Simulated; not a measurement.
# Ligand exchange: BrF + C3H6I2 → IBr + C3H6FI

Species: BrF (bromine fluoride), singlet; C3H6I2 `CC(I)CI`, singlet; IBr (iodine monobromide), singlet; C3H6FI `CC(I)CF`, singlet. The partners trade F for I: Br–F and C–I bonds give way to Br–I and C–F.

Shapes, held fixed at every level: PBE0-D4/def2-TZVP. Flexible molecules stand in one conformer, not always the lowest. Programs: an electronic-structure code. Electronic energies: no zero-point or thermal term.

```csv
level,kind,ΔE (kJ/mol),less CCSD(T)/def2-TZVPP
HF/def2-TZVPP,Hartree–Fock,-192.9,-45.4
PBE-D4/def2-TZVPP,GGA,-144.9,+2.6
r2SCAN-D4/def2-TZVPP,meta-GGA,-156.9,-9.4
wB97X-V/def2-TZVPP,range-separated hybrid,-158.6,-11.1
B2PLYP/def2-TZVPP,double hybrid,-154.6,-7.1
MP2/def2-TZVPP,perturbation theory,-141.4,+6.1
CCSD(T)/def2-TZVPP,coupled cluster or CI,-147.5,0.0
```

The highest level, CCSD(T)/def2-TZVPP, gives ΔE = -147.5 kJ/mol; the levels span -192.9 to -141.4. The column of differences is taken from that level and isn't an error. No measured value is set beside it here. For atoms past krypton def2 sets carry core potentials with scalar relativity. Relativity is left out for Br unless named. Correlated rows may include outer-core shells of Br, I, which these sets cover unevenly.

Time and hardware: 23 timed runs behind this (inputs of 2 to 11 atoms) needed 0.5 s to 5.7 min of wall time each (median 4.4 s), on 2 to 4 threads of AMD EPYC 7R13 or Arm Neoverse V2, plus one NVIDIA H100 GPU for 6 of the runs. The hosts and some GPUs were shared with other jobs. The program was a development build.
